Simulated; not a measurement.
All values below come from frozen-core CCSD(T)/cc-pVTZ // PBE0-D3(BJ)/def2-TZVP.

Input:
```yaml
crystal:
  periodic: [false, false, false]
  atoms:
    - { symbol: C, position_ang: [-2.090521, -0.000219, 0.022334] }
    - { symbol: C, position_ang: [-0.642594, 0.244481, 0.270052] }
    - { symbol: C, position_ang: [0.365864, -0.343705, -0.373384] }
    - { symbol: Si, position_ang: [2.147146, 0.014047, -0.007735] }
    - { symbol: H, position_ang: [-2.244167, -0.736472, -0.768166] }
    - { symbol: H, position_ang: [-2.584703, -0.357496, 0.931448] }
    - { symbol: H, position_ang: [-2.597584, 0.927186, -0.262544] }
    - { symbol: H, position_ang: [-0.415901, 0.971737, 1.050004] }
    - { symbol: H, position_ang: [0.119221, -1.068179, -1.150178] }
    - { symbol: H, position_ang: [2.850916, 0.539184, -1.210441] }
    - { symbol: H, position_ang: [2.868581, -1.216063, 0.421122] }
    - { symbol: H, position_ang: [2.225455, 1.02595, 1.080021] }
basis:
  gaussian: { orbitals: cc-pVTZ }
correlation:
  method: ccsd_t
```

Output:

```
Functional definition: HF
1327 factors; integrals over basis functions are off by at most 1.0e-3 eV
mean field evaluation 1: about -11077.9356 eV, gradient 3.1e1 eV
mean field evaluation 2: about -11078.1720 eV, gradient 3.1e1 eV
mean field evaluation 4: about -11081.1883 eV, gradient 3.5e0 eV
mean field evaluation 8: about -11081.2361 eV, gradient 1.9e-1 eV
mean field evaluation 16: about -11080.5329 eV, gradient 1.2e1 eV
mean field -11081.23622166 eV, -407.2279200144 hartree, gradient 2.9e-6 eV, S^2 0.000000; 0 other end points of the search recorded, 0 dependent functions left out
8 core orbitals not correlated
reference -11081.23622166 eV, -407.2279200144 hartree; 12, 12 occupied and 216, 216 virtual orbitals, 1327 factors
second order -17.18227852 eV of doubles, -0.00000000 eV of singles
cycle   1  -17.99730935 eV  change   -8.2e-1 eV  update   9.1e-2
cycle   2  -18.51331480 eV  change   -5.2e-1 eV  update   2.9e-2
cycle   3  -18.59101615 eV  change   -7.8e-2 eV  update   1.2e-2
cycle   4  -18.58718932 eV  change    3.8e-3 eV  update   3.4e-3
cycle   5  -18.58769442 eV  change   -5.1e-4 eV  update   1.3e-3
cycle   6  -18.58766821 eV  change    2.6e-5 eV  update   3.4e-4
cycle   7  -18.58763624 eV  change    3.2e-5 eV  update   1.2e-4
cycle   8  -18.58766260 eV  change   -2.6e-5 eV  update   4.3e-5
cycle   9  -18.58766318 eV  change   -5.9e-7 eV  update   1.3e-5
perturbative correction -0.76360849 eV, -0.0280620945 hartree
Total energy: -11100.58749334 eV, -407.9390661317 hartree
```

Cost: about 4 core-minutes (a rough figure).
